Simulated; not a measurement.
Species: Pt+. Configuration: [Xe] 4f14 5d8.75 6s0.25 (fractional occupations, a model configuration). Method: Dirac Kohn-Sham, BLYP, spin-unpolarised, spherical densities, finite nucleus; open shells are shared between the two j in proportion to 2j + 1; Fermi nuclear charge, rms radius 5.427 fm; computed with a radial shooting solver on a logarithmic mesh with Libxc functionals.

Normalised radial functions P(r) = r R(r) (large component), r in bohr:

| r | 5p3/2 | 5d5/2 | 6s1/2 |
|---|---|---|---|
| 0.0006435 | 0.0006 | 0.0000 | 0.0180 |
| 0.001015 | 0.0014 | 0.0000 | 0.0253 |
| 0.001589 | 0.0032 | 0.0000 | 0.0348 |
| 0.002507 | 0.0074 | 0.0001 | 0.0464 |
| 0.003956 | 0.0166 | 0.0002 | 0.0584 |
| 0.006192 | 0.0359 | 0.0008 | 0.0666 |
| 0.009769 | 0.0744 | 0.0027 | 0.0623 |
| 0.01541 | 0.1412 | 0.0091 | 0.0329 |
| 0.02412 | 0.2287 | 0.0273 | -0.0269 |
| 0.03806 | 0.2827 | 0.0738 | -0.0931 |
| 0.06005 | 0.1664 | 0.1636 | -0.0828 |
| 0.09399 | -0.1795 | 0.2571 | 0.0557 |
| 0.1483 | -0.3918 | 0.1969 | 0.1441 |
| 0.234 | 0.1089 | -0.1479 | -0.0751 |
| 0.3662 | 0.5859 | -0.3962 | -0.1914 |
| 0.5778 | -0.1842 | -0.0047 | 0.1946 |
| 0.9116 | -1.0709 | 0.6600 | 0.2586 |
| 1.427 | -0.7899 | 0.8259 | -0.3282 |
| 2.251 | -0.2112 | 0.5260 | -0.6962 |
| 3.552 | -0.0182 | 0.1925 | -0.4641 |
| 5.559 | -0.0003 | 0.0344 | -0.1237 |
| 8.771 | 0.0000 | 0.0018 | -0.0091 |

5p3/2: eigenvalue -60.853 eV, 3 radial nodes at r = 0.0764, 0.219, 0.538 bohr, <r> = 1.13 bohr, 90 % of the charge inside 1.65 bohr. 5d5/2: eigenvalue -14.213 eV, 2 radial nodes at r = 0.198, 0.580 bohr, <r> = 1.67 bohr, 90 % of the charge inside 2.63 bohr. 6s1/2: eigenvalue -13.227 eV, 5 radial nodes at r = 0.0202, 0.0810, 0.209, 0.475, 1.14 bohr, <r> = 2.70 bohr, 90 % of the charge inside 3.97 bohr.

Timing: the calculation behind this took 0.22 s on one thread (processor not recorded).
